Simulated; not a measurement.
Reactions of C2H3ClFNOSi (`C[Si](F)(Cl)N=C=O`).

Gas-phase electronic energies from the program, PBE0-D4/def2-TZVP geometries. CCSD(T)/CBS is the MP2 limit (def2-TZVPP, def2-QZVPP) plus CCSD(T) − MP2 in def2-TZVPP, frozen cores. This one scheme is used for every species. For Ge, Se, Ti outer-core shells are correlated without core-valence functions, which leaves a few kJ/mol of doubt a bond. Scalar relativity is left out up to krypton. Each species was taken in one conformer, which may not be the lowest.

```json
{"reaction": "`C[Si](F)(Cl)N=C=O` + H–F → `C[Si](F)(F)N=C=O` + HCl", "MP2/CBS(def2) (kcal/mol)": "-10.2", "HF/CBS(def2) (kcal/mol)": "-16.8"}
{"reaction": "`C[Si](F)(Cl)N=C=O` + H–F → `C[Si](F)(F)Cl` + `N=C=O`", "MP2/CBS(def2) (kcal/mol)": "-9.9", "HF/CBS(def2) (kcal/mol)": "-13.4"}
{"reaction": "`C[Si](F)(Cl)N=C=O` + BH₃ → `B[Si](C)(F)Cl` + `N=C=O`", "MP2/CBS(def2) (kcal/mol)": "32.5", "HF/CBS(def2) (kcal/mol)": "35.7"}
{"reaction": "`C[Si](F)(Cl)N=C=O` + `[OH][Ti]([F])([SH])[Cl]` → `C[O][Ti]([F])([SH])[Cl]` + `O=C=N[SiH](F)Cl`", "MP2/CBS(def2) (kcal/mol)": "22.8", "HF/CBS(def2) (kcal/mol)": "18.7"}
{"reaction": "`C[Si](F)(Cl)N=C=O` + HCl → `O=C=N[Si](F)(Cl)Cl` + CH₄", "MP2/CBS(def2) (kcal/mol)": "-21.0", "HF/CBS(def2) (kcal/mol)": "-21.1"}
{"reaction": "`C[Si](F)(Cl)N=C=O` + NH₃ → `C[Si](N)(F)Cl` + `N=C=O`", "MP2/CBS(def2) (kcal/mol)": "8.9", "HF/CBS(def2) (kcal/mol)": "9.8"}
{"reaction": "`C[Si](F)(Cl)N=C=O` + `[GeH3][CH]=[Se]` → `[CH3][GeH2][CH]=[Se]` + `O=C=N[SiH](F)Cl`", "MP2/CBS(def2) (kcal/mol)": "4.7", "HF/CBS(def2) (kcal/mol)": "5.6"}
{"reaction": "`C[Si](F)(Cl)N=C=O` + H₂ → `C[SiH](F)N=C=O` + HCl", "MP2/CBS(def2) (kcal/mol)": "23.4", "HF/CBS(def2) (kcal/mol)": "17.1"}
{"reaction": "`C[Si](F)(Cl)N=C=O` + `[AlH2][O]P` → `C[Si](F)(Cl)[O][AlH2]` + `O=C=NP`", "MP2/CBS(def2) (kcal/mol)": "-9.2", "HF/CBS(def2) (kcal/mol)": "-8.3"}
{"reaction": "`C[Si](F)(Cl)N=C=O` + H₂ → `O=C=N[SiH](F)Cl` + CH₄", "MP2/CBS(def2) (kcal/mol)": "-0.9", "HF/CBS(def2) (kcal/mol)": "-7.7"}
```

(1) Give the CCSD(T)/CBS values in the same order. (Estimate.)

Largest T1 diagnostic: 0.025, for `[OH][Ti]([F])([SH])[Cl]`, so its coupled-cluster energy is less sure.

## Answers

(1) The program gave: -11.9, -11.2, 30.1, 22.0, -19.7, 8.3, 5.1, 21.2, -9.1, -2.0 kcal/mol.

Wall times of runs on species here (2 to 11 atoms): PBE0-D4/def2-TZVPP single point (22 runs), 0.05 to 7.5 s each on 2 to 4 threads, plus one NVIDIA H100 GPU for 2 of the runs; MP2/def2-QZVPP single point (15 runs), 4.6 to 41 s each on 2 to 4 threads, plus one NVIDIA H100 GPU for 3 of the runs; CCSD(T)/def2-TZVPP single point (22 runs), 0.1 s to 7 min each on 2 to 4 threads, plus one NVIDIA H100 GPU for 3 of the runs; PBE0-D4/def2-TZVP vibrational analysis (17 runs), 0.15 s to 3.6 min each on 2 to 4 threads, plus one NVIDIA H100 GPU for one of the runs. They ran on various AMD EPYC, Arm Neoverse and Intel Xeon processors (where recorded). Some hosts and some GPUs were shared, and the program was a development build.
